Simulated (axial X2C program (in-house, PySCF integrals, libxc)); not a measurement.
# DsCl⁺: the levels of the configuration d8 s0

Computed with an axial X2C code built on PySCF integrals: two-component X2C with atomic mean-field Coulomb and Gaunt terms, basis Ds dyall-v3z, Cl dyall-v3z (cores contracted in-house). Orbitals come from Hartree–Fock averaged over the configuration Ds d8 s0; CI then distributes these electrons over the d, s shells of Ds.

R = 2.179 Å (near the minimum of the configuration average).

Lowest levels of this model:

```
Ω  energy (cm⁻¹)    g∥  configuration
4              0  9.84        100% d8
0           2478  0.00        100% d8
1           3628  2.39        100% d8
3           7198  7.19        100% d8
2           7343  5.03        100% d8
1           7347  2.37        100% d8
0           8524  0.00        100% d8
2          15711  4.76        100% d8
3          16556  6.81        100% d8
0          19340  0.00        100% d8
1          20174  2.53        100% d8
2          21018  4.69        100% d8
2          22792  3.89        100% d8
0          23804  0.00        100% d8
0          24498  0.00        100% d8
1          25089  3.09        100% d8
```

g∥ is the magnitude of 2⟨Lz + ge Sz⟩ for the +Ω component.

(1) From Ω and g∥ of the lowest level, whose 2⟨Lz + ge Sz⟩ is positive, find ⟨Sz⟩ and ⟨Lz⟩ (ge = 2.0023).

Occupations of the active spinors in the lowest level by ω, shell by shell in order of energy: -5/2: 0.00; -3/2: 0.99 0.01; -1/2: 1.00 1.00 0.00; 1/2: 1.00 1.00 0.00; 3/2: 1.00 1.00; 5/2: 1.00. The leading determinant has weight 0.99 among 24.

This point took 1.7 s on 1 thread of Arm Neoverse V2, with other jobs on the host.

There is no dynamic correlation: spin–orbit spacings and, for f shells, spacings inside one term are the most reliable numbers, splittings between terms come out too wide, and energies between configurations are not reliable, so the lowest level need not be the ground state of the molecule. For d shells the ligand-field splittings (σ, π, δ) and their order can be off by a thousand cm⁻¹ or more. At most 4 roots were kept for each Ω > 0 (twice that for Ω = 0) within 3.2 eV of the lowest, so higher up levels can be missing between those listed; levels with Ω > 0 are doubly degenerate and listed once, Ω = 0 levels singly. Some active spinors are only partly of the character that their shell is named for, so the shell names and counts are nominal. States that fill the shells left empty in the average are placed too high.

## Answers

(1) Ω = ⟨Lz⟩ + ⟨Sz⟩ = 4 and ⟨Lz⟩ + ge⟨Sz⟩ = 4.920, so ⟨Sz⟩ = 0.92 and ⟨Lz⟩ = 3.08.
